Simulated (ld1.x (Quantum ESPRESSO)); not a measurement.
**PBE ultrasoft dataset for francium (Fr), fully relativistic all-electron reference.**

ld1.x (Quantum ESPRESSO) 7.5 input, shortened:

```
&input
   title='Fr', zed=87., rel=2, dft='PBE', iswitch=3,
   config='[Rn] 6d0 7s0 7p1', rel_dist='average'
 /
 &inputp
   pseudotype=3, tm=.true., lloc=-1, rcloc=3.25,
   nlcc=.false.
 /
6
7S  1  0   0.00   0.00  4.25  4.75  0.0
7S  1  0   0.00   0.10  4.25  4.75  0.0
7P  2  1   1.00   0.00  3.45  4.50  0.0
7P  2  1   0.00   0.40  3.45  4.50  0.0
6D  3  2   0.00   0.00  3.15  4.15  0.0
6D  3  2   0.00   3.30  3.15  4.15  0.0
 &test
   configts(1)='6d0 7s0 7p1'
 /
```

Open shells are filled in proportion to 2j + 1 (rel_dist='average').

(1) Does the generator finish with these settings?

Answers

(1) No. ld1.x (Quantum ESPRESSO) 7.5 stopped with "run_pseudo: Errors in PS-KS equation": the pseudo-atom solver did not find the valence states with the expected number of nodes, which is the usual sign of a ghost state. Before that it printed "Warning: n=2, l=1 expected 0 nodes, found 1".

Timing: the run behind this lasted 0.96 s of wall time on one thread (processor not recorded).
